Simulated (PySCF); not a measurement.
Species: C7H10O.
Z-matrix (Å and degrees, PBE0-D3(BJ)/def2-SVP geometry), rows numbered from 1:
```
C 
C   1  1.3337
C   2  1.5027  1  125.53
C   3  1.5097  2  112.96  1  -127.88
C   4  1.3394  3  122.49  2  -105.03
C   4  1.5097  3  120.44  2    74.06
C   6  1.5070  4  117.93  3    10.60
O   6  1.2106  4  120.94  3  -170.64
H   1  1.0952  2  121.42  3     0.62
H   1  1.0929  2  121.50  3  -178.97
H   2  1.0970  1  119.26  3   179.49
H   3  1.1032  2  108.49  1   112.45
H   3  1.1018  2  109.61  1    -3.35
H   5  1.0930  4  119.68  3   178.32
H   5  1.0932  4  121.63  3    -1.66
H   7  1.0965  6  108.92  4   179.21
H   7  1.1017  6  110.50  4    58.79
H   7  1.1004  6  110.69  4   -59.62
```

Computed with PySCF at wB97X-D/def2-SVPD, non-relativistic, on one gas-phase PBE0-D3(BJ)/def2-SVP geometry that isn't relaxed in the solvent. The solvent is an IEF-PCM continuum (van der Waals radii × 1.2). Only the electrostatic response of the medium enters.

Gas phase at wB97X-D/def2-SVPD: HOMO -9.21 eV, LUMO 0.12 eV, dipole 3.06 D.

**Question.** What does the continuum do to the energy, the frontier levels and the dipole at wB97X-D/def2-SVPD in chloroform?

**Answer.** 
```csv
solvent,ε,E(solvent) − E(gas) (kJ/mol),polarisation term (kJ/mol),distortion of the solute (kJ/mol),HOMO (eV),LUMO (eV),dipole (D)
chloroform,4.711,-18.43,-21.16,2.73,-9.30,0.12,3.80
```

Polarisation term: ½ Σ q·V over the induced surface charges. Distortion: the rise of the solute's own energy as its density leaves the gas-phase optimum. The atom shares or the degeneracy of the HOMO differ from the gas phase in chloroform, so that column needn't follow one orbital.

**Question.** Which radius a makes the point-dipole formula ΔE = −[(ε − 1)/(2ε + 1)]·μ²/a³ give the value in chloroform, with the gas-phase dipole?

**Answer.** μ = 1.205 au and |ΔE| = 0.00702 Eh give a = 2.22 Å; the farthest nucleus lies 3.49 Å from the centroid of the nuclei, so such a sphere wouldn't even hold the nuclei. The formula assumes a rigid point dipole at the centre of a sphere.

**Question.** How does the static polarisability (wB97X-D/def2-SVPD, frozen core, with the continuum's full static response) change?

**Answer.** 
```csv
medium,isotropic (au),principal values (au),⟨r²⟩ of the electrons (bohr²)
gas,88.0,"67.1, 86.2, 110.6",1104.2
chloroform,109.9,"83.9, 105.4, 140.5",1104.4
```

The isotropic value in chloroform is 1.25 times the gas-phase one; no cavity-field correction is applied. ⟨r²⟩ is taken about the centre of nuclear charge.

The pairwise dispersion term of wB97X-D wasn't added to the energies; at a given geometry it leaves orbitals and properties as they are.

Timing: of two timed runs behind this (TDDFT wB97X-D/def2-SVPD; inputs of 18 atoms), the shorter needed 2.1 min of wall time and the longer 2.9 min, on one thread (processor not recorded).
